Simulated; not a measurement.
Consider the ligand exchange at the Se–Ge bond: `[CH3][GeH]([Cl])[SeH]` + PH₃ → `P[SeH]` + `[CH3][GeH2][Cl]`.

Program: an electronic-structure code. Geometries: PBE0-D4/def2-TZVP. ΔE: electronic, gas phase. CCSD(T)/CBS adds triple-zeta CCSD(T) − MP2 to the extrapolated MP2 energy (def2 sets, frozen cores). This one scheme is used for every species. Functionals use def2-TZVPP. For Ge, Se outer-core shells are correlated without core-valence functions, which leaves a few kJ/mol of doubt a bond. Scalar relativity is left out up to krypton. One conformer a species, not always the lowest.

(1) Is it downhill or uphill in electronic energy at CCSD(T)/CBS, and by how much? (Estimate.)

(2) What do these levels give: BLYP-D4, B97M-V, PBE0-D4, BHLYP-D4, LC-ωPBE, SCS-MP2/def2-TZVPP? (An estimate is asked.)

Largest T1 diagnostic among the species: 0.013.

Answers

(1) Computed: Uphill: ΔE = +12.0 kcal/mol.

(2) Computed: BLYP-D4 11.8, B97M-V 10.8, PBE0-D4 11.6, BHLYP-D4 12.4, LC-ωPBE 10.9, SCS-MP2/def2-TZVPP 12.7 kcal/mol.

At CCSD(T), def2-SVP lies +1.8 kcal/mol from the extrapolated value and def2-TZVPP +0.9 kcal/mol. Leaving LDA and LC-ωPBE aside and taking each functional with its dispersion term where it has one, the values spread over 1.6 kcal/mol, from B97M-V to BHLYP-D4. In def2-TZVPP, CCSD(T) changes the Hartree–Fock value by +1.5 kcal/mol (the triples alone add +0.2 kcal/mol) and MP2 changes it by +2.0 kcal/mol.

Wall times of runs on species here (4 to 9 atoms): BLYP-D4/def2-TZVPP single point (4 runs), 0.6 to 2.2 s each; PBE0-D4/def2-TZVP vibrational analysis (4 runs), 8.5 s to 2.9 min each. They ran on 2 to 4 threads of Arm Neoverse V1 or Intel Xeon Platinum 8259CL (where recorded). Some hosts were shared, so the times are rough. The program was a development build.
